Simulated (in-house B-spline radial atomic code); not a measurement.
Inner levels of actinium as electrons are removed. A shift is the extra binding of the orbital against the neutral atom ([Rn] 6d3/2(1) 7s2). The density at the nucleus is averaged over the nuclear charge. Computed with an all-electron radial atomic-structure program (B-spline basis): Dirac-Hartree-Fock, jj configuration that fills j = l - 1/2 first, finite nuclei.

A number in brackets counts the electrons of a j subshell.

| ion | configuration | shift of 3p3/2 (eV) | shift of 4p3/2 (eV) | shift of 3d3/2 (eV) | radius of 3p3/2 (bohr) | radius of 4p3/2 (bohr) | radius of 3d3/2 (bohr) | Σ<r²> (bohr²) | change of density at nucleus (bohr⁻³) |
| --- | --- | --- | --- | --- | --- | --- | --- | --- | --- |
| Ac | [Rn] 6d3/2(1) 7s2 | 0 | 0 | 0 | 0.16311 | 0.37092 | 0.14118 | 116.13 | - |
| Ac+ | [Rn] 7s2 | 7.2319 | 7.2223 | 7.218 | 0.16311 | 0.37092 | 0.14118 | 90.968 | 82.54 |
| Ac2+ | [Rn] 7s1 | ? | ? | ? | ? | ? | ? | ? | ? |
| Ac3+ | [Xe] 4f14 5d10 6s2 6p6 | 21.668 | 21.637 | 21.655 | 0.16311 | 0.37091 | 0.14118 | 52.285 | -139.37 |
| Ac4+ | [Xe] 4f14 5d10 6s2 6p1/2(2) 6p3/2(3) | 34.769 | 34.653 | 34.793 | 0.16311 | 0.37091 | 0.14118 | 46.573 | -46.95 |
| Ac5+ | [Xe] 4f14 5d10 6s2 6p1/2(2) 6p3/2(2) | 48.605 | 48.383 | 48.676 | 0.16311 | 0.37092 | 0.14118 | 41.454 | 52.95 |
| Ac6+ | [Xe] 4f14 5d10 6s2 6p1/2(2) 6p3/2(1) | ? | ? | ? | ? | ? | ? | ? | ? |
| Ac7+ | [Xe] 4f14 5d10 6s2 6p1/2(2) | 78.318 | 77.81 | 78.506 | 0.16312 | 0.37092 | 0.14118 | 32.56 | 274.71 |
| Ac8+ | [Xe] 4f14 5d10 6s2 6p1/2(1) | 95.22 | 94.546 | 95.406 | 0.16311 | 0.37088 | 0.14117 | 29.105 | 297.54 |
| Ac9+ | [Xe] 4f14 5d10 6s2 | 112.77 | 111.9 | 112.96 | 0.16311 | 0.37083 | 0.14117 | 25.902 | 316.12 |
| Ac10+ | [Xe] 4f14 5d10 6s1 | ? | ? | ? | ? | ? | ? | ? | ? |
| Ac11+ | [Xe] 4f14 5d10 | 151.41 | 150.06 | 151.69 | 0.16311 | 0.37071 | 0.14117 | 20.703 | -1792.86 |
| Ac12+ | [Xe] 4f14 5d3/2(4) 5d5/2(5) | 179.34 | 177.22 | 179.82 | 0.16309 | 0.37059 | 0.14116 | 19.392 | -1643.82 |
| Ac13+ | [Xe] 4f14 5d3/2(4) 5d5/2(4) | 208.07 | 205.09 | 208.78 | 0.16308 | 0.37046 | 0.14114 | 18.15 | -1484.63 |
| Ac14+ | [Xe] 4f14 5d3/2(4) 5d5/2(3) | 237.58 | 233.65 | 238.53 | 0.16307 | 0.37032 | 0.14113 | 16.971 | -1315.41 |
| Ac15+ | [Xe] 4f14 5d3/2(4) 5d5/2(2) | 267.86 | 262.88 | 269.08 | 0.16305 | 0.37016 | 0.14111 | 15.849 | -1136.28 |

(1) Fill in the row of Ac2+.

(2) Fill in the row of Ac6+.

(3) Fill in the row of Ac10+.

Results:

(1) shift of 3p3/2 (eV): 14.036; shift of 4p3/2 (eV): 14.018; shift of 3d3/2 (eV): 14.022; radius of 3p3/2 (bohr): 0.16311; radius of 4p3/2 (bohr): 0.37091; radius of 3d3/2 (bohr): 0.14118; Σ<r²> (bohr²): 69.253; change of density at nucleus (bohr⁻³): -7.77.

(2) shift of 3p3/2 (eV): 63.133; shift of 4p3/2 (eV): 62.781; shift of 3d3/2 (eV): 63.258; radius of 3p3/2 (bohr): 0.16311; radius of 4p3/2 (bohr): 0.37092; radius of 3d3/2 (bohr): 0.14118; Σ<r²> (bohr²): 36.81; change of density at nucleus (bohr⁻³): 160.4.

(3) shift of 3p3/2 (eV): 131.81; shift of 4p3/2 (eV): 130.71; shift of 3d3/2 (eV): 132.04; radius of 3p3/2 (bohr): 0.16311; radius of 4p3/2 (bohr): 0.37077; radius of 3d3/2 (bohr): 0.14117; Σ<r²> (bohr²): 23.227; change of density at nucleus (bohr⁻³): -693.56.

Time and hardware: 16 timed runs behind this needed 0.99 to 2.9 s of wall time each (median 1.7 s), on one thread (processor not recorded).
